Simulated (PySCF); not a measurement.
# Highest orbital energy against ionisation energy along the halogens

Calculated with PySCF 2.14, no spin-orbit coupling. Each cell gives −ε(HOMO) / ΔSCF in eV; NIST values include spin-orbit coupling, (s) semi-empirical, (t) theoretical.

```tsv
species	UHF	LDA	PBE	PBE0	r2SCAN	NIST (lowest levels)
F⁺ (aug-cc-pwCVDZ, non-relativistic)	35.568 / 33.329	26.200 / 35.281	26.444 / 35.410	29.014 / 35.227	27.042 / 35.079	34.971
Cl⁺ (aug-cc-pwCVDZ, non-relativistic)	23.532 / 22.531	18.314 / 23.960	18.316 / 23.816	19.885 / 23.801	18.658 / 23.752	23.814
Br⁺ (aug-cc-pwCVDZ-PP with ECP10MDF, ECP)	20.956 / 20.163	16.497 / 21.535	16.385 / 21.262	17.786 / 21.280	16.769 / 21.354	21.591
I⁺ (aug-cc-pwCVDZ-PP with ECP28MDF, ECP)	18.244 / 17.607	14.636 / 18.989	14.460 / 18.667	15.661 / 18.680	14.760 / 18.694	19.131
At⁺ (aug-cc-pwCVDZ-PP with ECP60MDF, ECP)	17.176 / 16.595	13.894 / 18.034	13.680 / 17.686	14.805 / 17.683	13.932 / 17.631	17.88 ± 0.02 (s)
```

**Question.** How far is −ε(HOMO) from ΔSCF on average for each method, and why?

**Answer.** UHF 1.05 eV; LDA -5.65 eV; PBE -5.51 eV; PBE0 -3.90 eV; r2SCAN -5.07 eV. Hartree-Fock orbital energies lack relaxation and so exceed the ΔSCF value; semilocal functionals have convex E(N) from self-interaction, so their HOMO lies far too high; exact exchange moves hybrids part of the way back.
